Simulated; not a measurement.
Task: Charge is removed step by step from the 5s down level of Sb+, starting from [Kr] 4d10 5s(up 1, down 1) 5p2. Method: scalar-relativistic Kohn-Sham, LDA (Slater exchange, Perdew-Wang correlation), spin-polarised, spherical densities, point nucleus; open shells are filled with parallel spins first (spin-orbit coupling, left out, can overturn this in heavy ions); computed with a radial shooting solver on a logarithmic mesh with Libxc functionals. At the starting occupation the eigenvalue is -20.207 eV. Estimate the energy to remove one whole electron from this level, the eigenvalue at the end, and how far E(n) bends from a straight line.

Result: Delta-SCF 24.607 eV; final eigenvalue -29.048 eV; the deviation from the straight line is -1.109 eV at 0.5 electron removed, the largest on the grid computed. Slater's transition state (half an electron removed) gives 24.599 eV. Integrating minus the eigenvalue over the occupation (Janak's theorem) gives 24.611 eV. In this scalar-relativistic scheme the density is built from large components alone, so the theorem holds only approximately. The mean slope of the eigenvalue, de/dn, is 8.84 eV per electron.

Run times: 11 timed runs behind this took 0.28 to 0.31 s of wall time each (median 0.3 s), on one thread (processor not recorded).
